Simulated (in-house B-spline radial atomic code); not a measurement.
Radial electron density of Cm IV (Cm3+), [Rn] 5f7. Method: scalar-relativistic (X2C) TPSSh, spin-polarised, spherical fractional occupations, exact exchange averaged over the configuration, Fermi nucleus of rms radius 5.81532 fm. Calculated with a radial B-spline atomic code at the basis-set limit.

One-electron X2C: radii and densities carry no picture-change correction, so inner-shell <1/r> comes out high (for 1s by about 2 % at Z = 33, 5 % at 54, 10 % at 75, 30 % at 118) and <r> low.

Columns: r (bohr), 4πr²n(r) (electrons per bohr), bar.

```
0.000208    8.262 ##
0.000259    10.79 ##
0.000322    13.94 ###
0.000401    17.92 ####
0.000498    22.81 #####
0.000619    28.87 #######
 0.00077    36.33 ########
0.000957    45.31 ##########
 0.00119    56.03 #############
 0.00148    68.54 ################
 0.00184    82.68 ###################
 0.00229    98.16 #######################
 0.00285    114.1 ##########################
 0.00354    129.2 ##############################
  0.0044    141.9 #################################
 0.00547    150.2 ###################################
  0.0068    152.3 ###################################
 0.00846    147.5 ##################################
  0.0105    137.5 ################################
  0.0131    126.5 #############################
  0.0163    122.2 ############################
  0.0202    130.8 ##############################
  0.0251      153 ###################################
  0.0313    179.4 #########################################
  0.0389    191.5 ############################################
  0.0483    179.8 #########################################
  0.0601    156.5 ####################################
  0.0747    151.2 ###################################
  0.0929    172.4 ########################################
   0.116    184.6 ##########################################
   0.144    155.8 ####################################
   0.179    119.3 ###########################
   0.222      122 ############################
   0.276    136.1 ###############################
   0.343      110 #########################
   0.427    65.51 ###############
   0.531    46.94 ###########
    0.66    43.82 ##########
   0.821    34.05 ########
    1.02    22.42 #####
    1.27    15.29 ####
    1.58    10.07 ##
    1.96     5.22 #
    2.44    1.826 
    3.03   0.4141 
    3.77  0.05691 
    4.69 0.004162 
    5.83 0.0001697
```

On this grid the curve has 4 maxima, near 0.0068, 0.0389, 0.116, 0.276 bohr.

The 6p down radial function P(r) = rR(r), positive near the nucleus:

```json
{"r (bohr)": "0.000322", "P": "0.0009108"}
{"r (bohr)": "0.000498", "P": "0.0016"}
{"r (bohr)": "0.00077", "P": "0.002836"}
{"r (bohr)": "0.00119", "P": "0.005095"}
{"r (bohr)": "0.00184", "P": "0.009277"}
{"r (bohr)": "0.00285", "P": "0.01704"}
{"r (bohr)": "0.0044", "P": "0.03099"}
{"r (bohr)": "0.0068", "P": "0.05513"}
{"r (bohr)": "0.0105", "P": "0.09289"}
{"r (bohr)": "0.0163", "P": "0.1418"}
{"r (bohr)": "0.0251", "P": "0.1757"}
{"r (bohr)": "0.0389", "P": "0.1348"}
{"r (bohr)": "0.0601", "P": "-0.03663"}
{"r (bohr)": "0.0929", "P": "-0.2254"}
{"r (bohr)": "0.144", "P": "-0.08905"}
{"r (bohr)": "0.222", "P": "0.2943"}
{"r (bohr)": "0.343", "P": "0.08623"}
{"r (bohr)": "0.531", "P": "-0.4724"}
{"r (bohr)": "0.821", "P": "0.0177"}
{"r (bohr)": "1.27", "P": "0.8479"}
{"r (bohr)": "1.96", "P": "0.7425"}
{"r (bohr)": "3.03", "P": "0.2288"}
{"r (bohr)": "4.69", "P": "0.02097"}
```

Time and hardware: the run behind this took 3.7 s on one thread (processor not recorded).
